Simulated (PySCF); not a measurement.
C2H8ClNSi. Atoms are numbered in the order given.

```xyz
13

C     -2.0110     1.3976     0.5229
C     -1.1992     0.1799     0.0702
N     -1.2317    -0.8565     1.1007
Si     0.6049     0.6790    -0.2092
Cl     1.6865    -1.0584    -0.6502
H     -1.6328     1.7862     1.4818
H     -3.0697     1.1226     0.6737
H     -1.9875     2.2071    -0.2244
H     -1.5976    -0.1512    -0.9163
H     -0.7034    -1.6771     0.8033
H     -2.1903    -1.1673     1.2676
H      1.1964     1.2971     1.0058
H      0.7281     1.6011    -1.3719
```

The structure is a stationary point at B3LYP-D3(BJ)/def2-SVP. The structure was generated by enumeration; whether it is a known compound was not checked. The values are those of a single conformer.

All values below come from PBE/def2-TZVP run with PySCF.

ESP charges are fitted to the potential on shells at 1.4 to 2.0 van der Waals radii. Atomic charges (e):

```
atom  Löwdin    IAO  Mulliken  ESP fit  meta-Löwdin
----  ------  -----  --------  -------  -----------
C1     -0.32  -0.43     -0.38    -0.50        -0.35
C2     -0.49  -0.27     -0.02     0.34        -0.20
N3     -0.15  -0.58     -0.49    -0.86        -0.51
Si4     0.01   0.77      0.32     0.08         0.64
Cl5     0.18  -0.32     -0.25    -0.14        -0.30
H6      0.13   0.15      0.13     0.16         0.12
H7      0.12   0.14      0.12     0.14         0.11
H8      0.13   0.15      0.12     0.13         0.12
H9      0.14   0.12      0.08     0.00         0.09
H10     0.15   0.25      0.22     0.32         0.22
H11     0.15   0.25      0.20     0.34         0.22
H12    -0.03  -0.11     -0.02     0.01        -0.08
H13    -0.03  -0.12     -0.03    -0.02        -0.09
```

Computed Mayer and Wiberg (Löwdin basis) orders of the bonds:
```tsv
bond	Mayer	Wiberg
C1–C2	0.97	1.27
C2–N3	0.95	1.42
C2–Si4	0.97	1.08
Si4–Cl5	1.12	1.77
C1–H6	0.97	0.90
C1–H7	0.95	0.89
C1–H8	0.96	0.90
C2–H9	0.91	0.81
N3–H10	0.92	0.94
N3–H11	0.92	0.94
Si4–H12	0.93	0.93
Si4–H13	0.92	0.93
```
